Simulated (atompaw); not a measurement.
**Sr: PAW (atompaw) pseudisation with PBE, scalar-relativistic reference atom.**

atompaw 4.2.0.5 input, output lines left out:

```
Sr 38
GGA-PBE scalarrelativistic loggrid 1500 logderivrange -6 5 276
5 5 4 0 0 0
5 0 0
5 1 0
4 2 0
0 0 0
c
c
c
v
v
c
c
v
v
c
v
2
2.85 2.25 2.60 2.20
n
n
y
0.2
n
custom polynom vanderbiltortho besselshape
bessel
2.05
2.85
2.65
2.85
2.85
2.85
```

Q: Estimate the cutoffs (Ry, on a coarse ladder) from which the occupation-weighted sum of valence levels, in a spherical-Bessel basis at the reference potential, stays within 10 and 1 mRy of its value at 400 Ry.

A: 12 Ry and 21 Ry.

Q: Does the potential have ghost states?

A: No extra level below or beside the all-electron valence levels (s, p, d, f tested).

Q: Is the overlap operator S = 1 + Σ q|β⟩⟨β| positive definite (Bessel basis up to 400 Ry)?

A: Yes: its lowest eigenvalue is 0.59 (s channel).

Time and hardware: the atompaw run behind this took 2.2 s on one thread (processor not recorded).
